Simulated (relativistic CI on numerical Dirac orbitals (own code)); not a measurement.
# Energy levels of Th⁵¹⁺

These numbers are calculated, not measured: Dirac-Coulomb-Breit CI, separate exchange-only KLI orbitals for each configuration, QED by a radiative potential, unscaled Slater integrals (own radial code, finite nucleus).

Configuration list (outside the closed core [Ar] 3d10): 4s2 4p6 4d3, 4s2 4p6 4d2 4f, 4s2 4p5 4d4, 4s 4p6 4d4, 4s 4p6 4d3 4f, 4s2 4p6 4d2 5s, 4s2 4p6 4d 4f 5s, 4s2 4p6 4d2 5p, 4s2 4p6 4d2 5d, 4s2 4p5 4d3 5s, 4s2 4p6 4d 4f2, 4s2 4p6 4f3, 4s 4p6 4d 4f3, 4s2 4p6 4f2 5s, 4s2 4p6 4f2 5p, 4s2 4p6 4d 5s2, 4s2 4p6 4f 5s2, 4s 4p6 4d 4f 5s2, 4s2 4p6 5s2 5p. Double excitations out of closed p, d and f shells are left out; levels of such configurations are missing from the list, as are those of other unlisted configurations, and high levels can miss mixing partners. These lack a partner that the ground configuration has and come out too high: 4s2 4p6 4d2 5d, 4s2 4p5 4d3 5s.

The lowest level is 4s2 4p6 4d3 2D_3/2, with 41 % of that term; Hund's rules for 4s2 4p6 4d3 give 4F with J = 3/2, of which the calculation keeps J, while another term leads.

```
No.   Configuration  Term     J  E (cm⁻¹)    %     Next component (%)  Landé g          jj configuration (%)
  1     4s2 4p6 4d3    2D   3/2         0   41                  41 4F    0.743                  4d3/2^3 (99)
  2     4s2 4p6 4d3    4F   5/2    385754   80                  18 2D    1.059            4d3/2^2 4d5/2 (99)
  3     4s2 4p6 4d3    4P   3/2    409177   38                  34 4F    1.162            4d3/2^2 4d5/2 (99)
  4     4s2 4p6 4d3    4P   1/2    432795   56                  43 2P    1.793           4d3/2^2 4d5/2 (100)
  5     4s2 4p6 4d3    2G   7/2    433326   50                  28 4F    1.035            4d3/2^2 4d5/2 (98)
  6     4s2 4p6 4d3    2H   9/2    434021   48                  41 2G    1.030           4d3/2^2 4d5/2 (100)
  7     4s2 4p6 4d3    2D   5/2    534059   48                  27 4P    1.219            4d3/2^2 4d5/2 (98)
  8     4s2 4p6 4d3    4F   7/2    809353   70                  28 2G    1.132            4d3/2 4d5/2^2 (99)
  9     4s2 4p6 4d3    4F   9/2    833397   49                  40 2H    1.131            4d3/2 4d5/2^2 (99)
 10     4s2 4p6 4d3    4P   3/2    847880   40                  37 2D    1.102           4d3/2 4d5/2^2 (100)
 11     4s2 4p6 4d3    2P   1/2    861452   56                  43 4P    1.529           4d3/2 4d5/2^2 (100)
 12     4s2 4p6 4d3    4P   5/2    864592   45                  33 2D    1.319            4d3/2 4d5/2^2 (98)
 13     4s2 4p6 4d3    2H  11/2    876654  100                           1.084           4d3/2 4d5/2^2 (100)
 14     4s2 4p6 4d3    2F   5/2    907380   44                  42 2D    1.082            4d3/2 4d5/2^2 (99)
 15     4s2 4p6 4d3    2F   7/2    909509   76                  22 2G    1.081            4d3/2 4d5/2^2 (99)
 16     4s2 4p6 4d3    2D   3/2    992807   82                  13 2P    0.864            4d3/2 4d5/2^2 (98)
 17     4s2 4p6 4d3    2G   9/2   1255024   48                  40 4F    1.170                  4d5/2^3 (99)
 18     4s2 4p6 4d3    2P   3/2   1307946   44                  39 2D    1.159                  4d5/2^3 (98)
 19     4s2 4p6 4d3    2D   5/2   1350854   58                  22 2F    1.172                  4d5/2^3 (98)
 20     4s2 4p5 4d4   4P°   3/2   1775412   20                 19 4D°    1.420          4p3/2^3 4d3/2^4 (96)
 21     4s2 4p5 4d4   4D°   5/2   2122587   27                 25 6D°    1.480    4p3/2^3 4d3/2^3 4d5/2 (96)
 22     4s2 4p5 4d4   4P°   1/2   2163575   27                 23 2P°    1.747    4p3/2^3 4d3/2^3 4d5/2 (98)
 23     4s2 4p5 4d4   4D°   7/2   2168834   23                 22 2F°    1.253    4p3/2^3 4d3/2^3 4d5/2 (95)
 24     4s2 4p5 4d4   2D°   3/2   2172183   26                 22 4F°    1.290    4p3/2^3 4d3/2^3 4d5/2 (97)
 25     4s2 4p5 4d4   4F°   9/2   2172578   28                 21 4G°    1.200    4p3/2^3 4d3/2^3 4d5/2 (96)
 26     4s2 4p5 4d4   4G°  11/2   2199004   31                 28 2H°    1.148    4p3/2^3 4d3/2^3 4d5/2 (98)
 27     4s2 4p5 4d4   2G°   7/2   2206071   22                 20 2F°    1.087    4p3/2^3 4d3/2^3 4d5/2 (95)
 28     4s2 4p5 4d4   4F°   5/2   2229369   23                 22 2F°    1.041    4p3/2^3 4d3/2^3 4d5/2 (95)
 29     4s2 4p5 4d4   4D°   3/2   2246779   22                 18 4P°    1.409    4p3/2^3 4d3/2^3 4d5/2 (93)
 30     4s2 4p5 4d4   4D°   5/2   2263386   23                 17 4F°    1.222    4p3/2^3 4d3/2^3 4d5/2 (93)
 31     4s2 4p5 4d4   2G°   9/2   2280547   31                 21 4F°    1.123    4p3/2^3 4d3/2^3 4d5/2 (97)
 32     4s2 4p5 4d4   4F°   7/2   2292979   24                 23 2F°    1.139    4p3/2^3 4d3/2^3 4d5/2 (95)
 33     4s2 4p5 4d4   2F°   5/2   2303745   26                 24 4G°    0.863    4p3/2^3 4d3/2^3 4d5/2 (71)
 34     4s2 4p5 4d4   2D°   3/2   2348280   27                 22 4F°    0.812    4p3/2^3 4d3/2^3 4d5/2 (64)
 35     4s2 4p5 4d4   4D°   1/2   2350264   27                 23 2P°    0.758    4p3/2^3 4d3/2^3 4d5/2 (71)
 36  4s2 4p6 4d2 4f   4H°   7/2   2466588   44                 39 2G°    0.820            4d3/2^2 4f5/2 (96)
 37  4s2 4p6 4d2 4f   4I°   9/2   2474843   56                 32 2H°    0.819            4d3/2^2 4f5/2 (96)
 38     4s2 4p5 4d4   6D°   7/2   2519679   30                 15 2F°    1.329  4p3/2^3 4d3/2^2 4d5/2^2 (89)
 39     4s2 4p5 4d4   6D°   9/2   2529301   30                 15 4H°    1.256  4p3/2^3 4d3/2^2 4d5/2^2 (95)
 40     4s2 4p5 4d4   6D°   3/2   2541143   22                 15 2P°    1.505  4p3/2^3 4d3/2^2 4d5/2^2 (86)
 41     4s2 4p5 4d4   4P°   1/2   2554167   32                 29 4D°    1.518  4p3/2^3 4d3/2^2 4d5/2^2 (98)
 42     4s2 4p5 4d4   4G°  11/2   2560846   30                 22 6F°    1.188  4p3/2^3 4d3/2^2 4d5/2^2 (95)
 43     4s2 4p5 4d4   4D°   7/2   2562820   28                 13 4F°    1.181  4p3/2^3 4d3/2^2 4d5/2^2 (74)
 44     4s2 4p5 4d4   4D°   5/2   2562995   16                 14 4F°    1.252  4p3/2^3 4d3/2^2 4d5/2^2 (67)
 45     4s2 4p5 4d4   4F°   5/2   2575496   20                 20 4D°    1.321  4p3/2^3 4d3/2^2 4d5/2^2 (93)
 46  4s2 4p6 4d2 4f   2P°   1/2   2578106   32                 17 4D°    0.748            4d3/2^2 4f5/2 (69)
 47     4s2 4p5 4d4   4H°   9/2   2585132   18                 16 4G°    1.105  4p3/2^3 4d3/2^2 4d5/2^2 (70)
 48     4s2 4p5 4d4   4I°  13/2   2587938   45                 45 4H°    1.150  4p3/2^3 4d3/2^2 4d5/2^2 (98)
 49     4s2 4p5 4d4   4G°  11/2   2595680   22                 22 4H°    1.106  4p3/2^3 4d3/2^2 4d5/2^2 (78)
 50     4s2 4p5 4d4   4F°   3/2   2596738   26                 24 4P°    1.243  4p3/2^3 4d3/2^2 4d5/2^2 (86)
 51     4s2 4p5 4d4   4F°   7/2   2599002   26                 23 4G°    1.121  4p3/2^3 4d3/2^2 4d5/2^2 (94)
 52     4s2 4p5 4d4   2H°  11/2   2605023   28                 17 2I°    1.123  4p3/2^3 4d3/2^2 4d5/2^2 (79)
 53  4s2 4p6 4d2 4f   2F°   5/2   2608085   33                 30 4G°    0.872            4d3/2^2 4f5/2 (88)
 54     4s2 4p5 4d4   2K°  15/2   2609411   52                 47 4I°    1.122  4p3/2^3 4d3/2^2 4d5/2^2 (99)
 55     4s2 4p5 4d4   2G°   9/2   2610635   32                 17 4G°    1.131  4p3/2^3 4d3/2^2 4d5/2^2 (92)
 56     4s2 4p5 4d4   4F°   5/2   2611639   20                 20 2D°    1.112  4p3/2^3 4d3/2^2 4d5/2^2 (94)
 57     4s2 4p5 4d4   4F°   7/2   2614249   19                 18 4D°    1.175  4p3/2^3 4d3/2^2 4d5/2^2 (85)
 58     4s2 4p5 4d4   2H°   9/2   2631072   27                 24 2G°    1.103  4p3/2^3 4d3/2^2 4d5/2^2 (91)
 59     4s2 4p5 4d4   2F°   5/2   2641802   37                 17 4G°    1.043  4p3/2^3 4d3/2^2 4d5/2^2 (95)
 60     4s2 4p5 4d4   4D°   7/2   2645469   34                 14 2F°    1.199  4p3/2^3 4d3/2^2 4d5/2^2 (80)
 61     4s2 4p5 4d4   4F°   3/2   2649911   21                 19 6P°    1.293  4p3/2^3 4d3/2^2 4d5/2^2 (75)
 62     4s2 4p5 4d4   2I°  13/2   2655543   55                 29 4H°    1.096  4p3/2^3 4d3/2^2 4d5/2^2 (99)
 63     4s2 4p5 4d4   2D°   3/2   2683345   40                 23 4F°    0.974  4p3/2^3 4d3/2^2 4d5/2^2 (84)
 64     4s2 4p5 4d4   4G°  11/2   2684802   32                 27 2H°    1.143  4p3/2^3 4d3/2^2 4d5/2^2 (90)
 65     4s2 4p5 4d4   2F°   5/2   2689053   18                 16 4P°    1.155  4p3/2^3 4d3/2^2 4d5/2^2 (70)
 66     4s2 4p5 4d4   4G°   9/2   2693266   21                 18 4F°    1.095  4p3/2^3 4d3/2^2 4d5/2^2 (72)
 67     4s2 4p5 4d4   4G°   7/2   2710650   23  16 4s2 4p6 4d2 4f 2G°    0.991  4p3/2^3 4d3/2^2 4d5/2^2 (41)
 68     4s2 4p5 4d4   4D°   1/2   2722494   59                 15 2P°    0.643  4p3/2^3 4d3/2^2 4d5/2^2 (94)
 69     4s2 4p5 4d4   4D°   3/2   2723218   28                 22 4F°    0.959  4p3/2^3 4d3/2^2 4d5/2^2 (81)
 70     4s2 4p5 4d4   2H°  11/2   2725006   23  22 4s2 4p6 4d2 4f 4I°    1.072  4p3/2^3 4d3/2^2 4d5/2^2 (52)
```

Energies count from the lowest computed level; ° marks odd parity. Filled j subshells are mostly left out of the jj labels.

The mean weight of the leading LS term, summed over parents, in these 70 levels is 37 %, and that of the leading jj configuration (from the same eigenvectors) 90 %, so jj coupling describes them better and the LS labels are nominal.

At this charge energies of transitions that change n are usually good to better than 1 %, and those within a shell (Δn = 0) to a few per cent.

LS names give the leading component of a level, which can be under half, so a name can repeat, a term be missing and a line seem to break the LS rules.

Run time: the calculation behind this took 2.5 s of wall time on one thread of AMD EPYC 7R43 (Zen 3). The host was shared, so the time is rough.
